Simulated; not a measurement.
Input (CCSD(T)/def2-SVPD):

Input:
```yaml
crystal:
  periodic: [false, false, false]
  atoms:
    - {symbol: Sb, position_ang: [0.07980027, 0.06386829, 0.02720555]}
    - {symbol: F, position_ang: [-1.36203063, -1.09010362, -0.46434421]}
    - {symbol: F, position_ang: [-0.74203676, 1.85000802, 0.17766240]}
    - {symbol: F, position_ang: [1.65186583, -1.12182472, 0.13251701]}
basis:
  gaussian:
    orbitals: def2-SVPD
magnetization: {spin_polarized: true, initial_magnetization: 2}
correlation: {method: ccsd_t, electrons: outside_noble_gas}
output: {forces: true}
```

Output:

```
WARN dft: RAYON_NUM_THREADS=1 ignored (pool sized by the plan → 1); use --threads N
Functional definition: HF
integrals: 0.23 GiB planned
1078 factors; integrals over basis functions are off by at most 2.0e-4 eV
mean field: 0.54 GiB planned
mean field evaluation 1: about -14616.9016 eV, gradient 3.1e1 eV
mean field evaluation 2: about -14617.0397 eV, gradient 3.1e1 eV
mean field evaluation 4: about -14620.7807 eV, gradient 2.3e0 eV
mean field evaluation 8: about -14620.8571 eV, gradient 3.8e-1 eV
mean field evaluation 16: about -14620.8622 eV, gradient 6.0e-6 eV
mean field evaluation 32: about -14617.0998 eV, gradient 3.4e-1 eV
mean field -14620.86217808 eV, -537.3067746680 hartree, gradient 6.0e-6 eV, S^2 2.034958; 0 other end points of the search recorded, 0 dependent functions left out
12 core orbitals not correlated
reference -14620.86217808 eV, -537.3067746680 hartree; 14, 12 occupied and 75, 77 virtual orbitals, 1078 factors
densities: 1.28 GiB planned
second order -18.64093742 eV of doubles, -0.00000000 eV of singles
coupled cluster: 0.83 GiB planned
cycle   1  -18.07799079 eV  change    5.6e-1 eV  update   1.4e-1
cycle   2  -18.61833447 eV  change   -5.4e-1 eV  update   4.8e-2
cycle   3  -18.77450444 eV  change   -1.6e-1 eV  update   2.6e-2
cycle   4  -18.77241436 eV  change    2.1e-3 eV  update   6.4e-3
cycle   5  -18.76557752 eV  change    6.8e-3 eV  update   3.1e-3
cycle   6  -18.76693347 eV  change   -1.4e-3 eV  update   1.2e-3
cycle   7  -18.76742424 eV  change   -4.9e-4 eV  update   6.3e-4
cycle   8  -18.76732126 eV  change    1.0e-4 eV  update   3.1e-4
cycle   9  -18.76737922 eV  change   -5.8e-5 eV  update   1.7e-4
cycle  10  -18.76737695 eV  change    2.3e-6 eV  update   6.5e-5
cycle  11  -18.76733521 eV  change    4.2e-5 eV  update   3.6e-5
cycle  12  -18.76736673 eV  change   -3.2e-5 eV  update   1.7e-5
cycle  13  -18.76736477 eV  change    2.0e-6 eV  update   7.0e-6
cycle  14  -18.76736958 eV  change   -4.8e-6 eV  update   3.4e-6
cycle  15  -18.76737191 eV  change   -2.3e-6 eV  update   1.3e-6
perturbative correction -0.50951177 eV, -0.0187242120 hartree
the calculation of the forces begins
Total energy: -14640.13906175 eV, -538.0151870766 hartree
Atom 0 at     0.079800     0.063868     0.027206 Å, force     0.446977     0.357739     0.152384 eV/Å
Atom 1 at    -1.362031    -1.090104    -0.464344 Å, force    -0.547308    -0.438039    -0.186589 eV/Å
Atom 2 at    -0.742037     1.850008     0.177662 Å, force    -0.197749     0.347916     0.021778 eV/Å
Atom 3 at     1.651866    -1.121825     0.132517 Å, force     0.298080    -0.267616     0.012427 eV/Å
Dipole moment:     0.167582     0.134125     0.057132 e Å
```
